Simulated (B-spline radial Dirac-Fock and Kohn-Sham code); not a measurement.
**How core holes in Ac³⁺ decay**

System: the Ac³⁺ ion, [Xe] 4f14 5d10 6s2 6p6.

Method: independent-particle radiative and Coulomb Auger rates from relativistic LDA hole-state orbitals, with Dirac-Fock energies. Computed with a radial atomic solver.

Partial widths are in eV. Coster-Kronig decay leaves a hole in the same principal shell; its rates are the weakest part of the model, often 1.5 to 2.5 times too large and more for N holes. Holes without an open Auger channel, or with an unreliable SCF state, are not listed.

```
 hole  radiative  Auger  Coster-Kronig  total  fluorescence yield  lifetime (fs)
   1s       79.5   1.95              0   81.4               0.976        0.00808
   2s       2.07   2.19           11.3   15.5               0.134         0.0424
2p1/2       3.58   3.08          0.834   7.50               0.478         0.0878
2p3/2       3.06   4.42              0   7.48               0.409         0.0880
   3s     0.0939   1.54           17.6   19.2             0.00489         0.0343
3p1/2      0.103   1.66           12.5   14.3             0.00719         0.0461
3p3/2      0.113   2.25           7.87   10.2              0.0111         0.0643
3d3/2      0.143   3.04          0.208   3.39              0.0421          0.194
3d5/2      0.133   3.24              0   3.37              0.0394          0.195
   4s    0.00498  0.371           13.6   14.0            0.000356         0.0470
4p1/2    0.00642  0.403           12.8   13.3            0.000484         0.0496
4p3/2    0.00451  0.453           8.81   9.27            0.000487         0.0710
4d3/2    0.00333  0.558           5.28   5.84            0.000570          0.113
4d5/2    0.00262  0.639           5.63   6.27            0.000418          0.105
4f5/2   8.15e-05  0.110              0  0.110            0.000741           5.99
4f7/2   7.46e-05  0.104              0  0.104            0.000716           6.31
```
